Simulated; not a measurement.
Results of a calculation; reference values are marked as such.
Species: Pd I. Configuration: [Kr] 4d10.

Code: a radial shooting solver on a logarithmic mesh with Libxc functionals. Model: scalar-relativistic Kohn-Sham, RPBE, spin-polarised, spherical densities, finite nucleus; Fermi nuclear charge, rms radius 4.5318 fm.

Energy parts (hartree):
total: -5046.10133
kinetic: 5233.87699
electron-nucleus: -12193.33719
Hartree: 2057.58788
exchange-correlation: -144.22901

Orbitals (lengths in bohr, moments of r in powers of bohr):
| orbital | occ. | eigenvalue (hartree) | <1/r> |
|---|---|---|---|
| 1s | 2 | -888.1079 | 48.24 |
| 2s | 2 | -129.6628 | 10.94 |
| 2p | 6 | -116.2351 | 10.58 |
| 3s | 2 | -23.37553 | 3.828 |
| 3p | 6 | -18.96185 | 3.646 |
| 3d | 10 | -11.95720 | 3.419 |
| 4s | 2 | -3.13264 | 1.452 |
| 4p | 6 | -1.87869 | 1.297 |
| 4d | 10 | -0.14571 | 0.8814 |
| 5s | 0 | -0.11871 | 0.3647 |

The highest occupied level is 4d at -3.965 eV. The density falls to 0.001 e/bohr^3 at r = 4.08 bohr.

Run time: the run behind this took 0.24 s of wall time on one thread (processor not recorded).
